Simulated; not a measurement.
Reaction (ligand exchange at the Al–S bond): `[CH3][AlH][S][SiH3]` + HCl → `[CH3][AlH][Cl]` + `[SiH3]S`

Computed with an electronic-structure code on PBE0-D4/def2-TZVP structures; ΔE is electronic, products minus reactants. CBS: MP2 limit from def2 TZ/QZ plus the TZ coupled-cluster correction, frozen cores. This one scheme is used for every species. Functionals use def2-TZVPP. Each species was taken in one conformer, which may not be the lowest.

```csv
level,ΔE (kJ/mol)
PBE0-D4,-39.4
MP2/def2-QZVPP,-40.6
HF/CBS(def2),-61.0
CCSD/CBS(def2),-45.0
```

Problem. What does CCSD(T)/CBS give? (Estimate.)

Solution. The program gave: -41.7 kJ/mol. The listed levels differ from it by 2.3, 1.1, -19.3, -3.3 kJ/mol.

Largest T1 diagnostic among the species: 0.011.

In def2-TZVPP, CCSD(T) changes the Hartree–Fock value by +19.1 kJ/mol (the triples alone add +3.3 kJ/mol) and MP2 changes it by +20.2 kJ/mol. The D4 term adds +9.6 kJ/mol with B3LYP and +5.5 kJ/mol with PBE0; it sums over pairs of atoms, weighted by their polarisabilities, and B3LYP, whose exchange is more repulsive, gets the larger term.

B3LYP here is the variant with VWN-RPA as its local correlation; programs differ in this.

CCSD(T)/CBS has its own doubt, a few kJ/mol and more with outer-core shells, so smaller differences from it don't rank the levels.

Wall times of runs on species here (2 to 7 atoms): CCSD(T)/def2-QZVPP single point, 0.95 s; PBE0-D4/def2-TZVP vibrational analysis (3 runs), 1.5 to 58 s each. They ran on 2 threads (processor not recorded). The program was a development build.
